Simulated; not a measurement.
fac-Cr(formylacetonate)3 (C12H15CrO6). The state is a doublet with charge 0. Geometry PBE-D4/def2-SVP; atoms count from 1.

Cartesian coordinates in Å:
```
Cr 0.058 0.441 0.465
O -1.027 2.054 0.649
C -1.266 2.889 -0.286
C -0.844 2.812 -1.625
C -0.059 1.749 -2.127
C 0.356 1.720 -3.578
O 0.352 0.761 -1.418
H -1.886 3.768 0.009
H -1.147 3.618 -2.306
H 1.463 1.687 -3.643
H -0.019 2.591 -4.145
H -0.017 0.787 -4.048
O -0.188 0.081 2.366
C -1.156 -0.562 2.894
C -2.231 -1.172 2.229
C -2.380 -1.138 0.823
C -3.552 -1.816 0.157
O -1.565 -0.545 0.032
H -1.121 -0.645 4.006
H -2.982 -1.697 2.834
H -4.138 -1.063 -0.409
H -4.215 -2.327 0.879
H -3.179 -2.550 -0.585
O 1.637 1.474 0.888
C 2.825 1.009 0.992
C 3.236 -0.320 0.817
C 2.343 -1.370 0.492
C 2.850 -2.781 0.317
O 1.082 -1.215 0.334
H 3.607 1.763 1.245
H 4.304 -0.547 0.941
H 2.335 -3.448 1.039
H 3.943 -2.863 0.458
H 2.581 -3.145 -0.696
```

Single mean-field runs in def2-TZVP are fitted with def2-universal-jkfit. The charge 0 doublet is spin-contaminated (final ⟨S²⟩ up to 1.75, 0.75 for a pure state). The name describes the quartet; other states may take another shape. At PBE0-D4/def2-TZVP a quartet of charge 0 lies 1.10 eV below the doublet, each at its own geometry.

(1) Estimate the Mulliken populations of the heavy atoms from the PBE0/def2-TZVP orbitals of the program.

(2) Where does the spin sit?

(3) And the Mayer bond orders between heavy atoms (over 0.3)?

Results:

(1) 
```tsv
atom	charge (e)	spin (α − β)	d electrons
Cr1	0.37	1.05	4.40
O2	-0.32	-0.01	–
C3	0.20	-0.02	–
C4	-0.36	0.01	–
C5	0.43	-0.02	–
C6	-0.39	0.00	–
O7	-0.35	0.02	–
O13	-0.31	-0.02	–
C14	0.19	0.01	–
C15	-0.35	0.01	–
C16	0.43	0.01	–
C17	-0.39	0.00	–
O18	-0.35	-0.02	–
O24	-0.32	0.02	–
C25	0.19	-0.02	–
C26	-0.36	0.01	–
C27	0.43	-0.02	–
C28	-0.39	0.00	–
O29	-0.35	-0.01	–
```
Mulliken values depend strongly on the basis.

(2) Summed by element: Cr 1.05, O -0.03, C -0.02, H -0.01, of 1 unpaired in all. Largest on single atoms: Cr1 1.05, O13 -0.02, O18 -0.02.

(3) Cr1–O2 0.66 (1.95 Å); Cr1–O7 0.67 (1.93 Å); Cr1–O13 0.66 (1.95 Å); Cr1–O18 0.66 (1.95 Å); Cr1–O24 0.68 (1.93 Å); Cr1–O29 0.65 (1.95 Å); O2–C3 1.46 (1.28 Å); C3–C4 1.38 (1.41 Å); C4–C5 1.36 (1.41 Å); C5–C6 0.98 (1.51 Å); C5–O7 1.35 (1.28 Å); O13–C14 1.46 (1.28 Å); C14–C15 1.39 (1.40 Å); C15–C16 1.36 (1.41 Å); C16–C17 0.98 (1.51 Å); C16–O18 1.36 (1.28 Å); O24–C25 1.44 (1.28 Å); C25–C26 1.40 (1.40 Å); C26–C27 1.35 (1.42 Å); C27–C28 0.98 (1.51 Å); C27–O29 1.37 (1.28 Å).
